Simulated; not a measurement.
`BCC[SiH3]` and `[SiH3]C[CH2][GaH2]` differ in one element.

PBE0-D4/def2-TZVP geometries, multiplicity 1. Each molecule was computed in one conformer, which needn't be the lowest.

Scalar relativity is left out up to krypton.

```tsv
property	`BCC[SiH3]`
LUMO energy (PBE/def2-TZVPP) / eV	-2.09
LUMO energy (PBE0/def2-TZVPP) / eV	-1.10
HOMO–LUMO gap (PBE0/def2-TZVPP) / eV	7.12
LUMO energy (B3LYP/def2-TZVPP) / eV	-1.31
LUMO energy (ωB97M-V/def2-TZVPP) / eV	0.75
HOMO energy (PBE/def2-TZVPP) / eV	-6.99
```

Task: Give the same properties after the change, and the shifts. (An estimate is asked.)

Result: the program gave:
```
                             property  `[SiH3]C[CH2][GaH2]`  shift
    LUMO energy (PBE/def2-TZVPP) / eV                 -1.81   0.28
   LUMO energy (PBE0/def2-TZVPP) / eV                 -0.99   0.11
 HOMO–LUMO gap (PBE0/def2-TZVPP) / eV                  6.42  -0.70
  LUMO energy (B3LYP/def2-TZVPP) / eV                 -1.20   0.11
LUMO energy (ωB97M-V/def2-TZVPP) / eV                  0.73  -0.02
    HOMO energy (PBE/def2-TZVPP) / eV                 -6.24   0.75
```

With PBE0 the HOMO rises by 0.80 eV and the LUMO rises by 0.11 eV, so the gap narrows by about 0.69 eV. PBE moves the HOMO by 0.75 eV and ωB97M-V by 0.84 eV.

B3LYP here is the variant with VWN-RPA as its local correlation; programs differ in this.

Positive LUMOs are unbound, so they and the gaps depend on the basis.

Wall-clock times of runs on species here (13 atoms): PBE0-D4/def2-TZVPP single point (2 runs), 2.4 to 4.8 s each; B97M-V/def2-TZVPP single point, 14 s; wB97M-V/def2-TZVPP single point (2 runs), 17 s each; PBE0-D4/def2-TZVP relaxation (2 runs), 23 to 65 s each; PBE0-D4/def2-TZVP vibrational analysis, 3.8 min. They ran on 4 threads of Arm Neoverse V1 or Arm Neoverse V2. The hosts were shared, and the program was a development build.
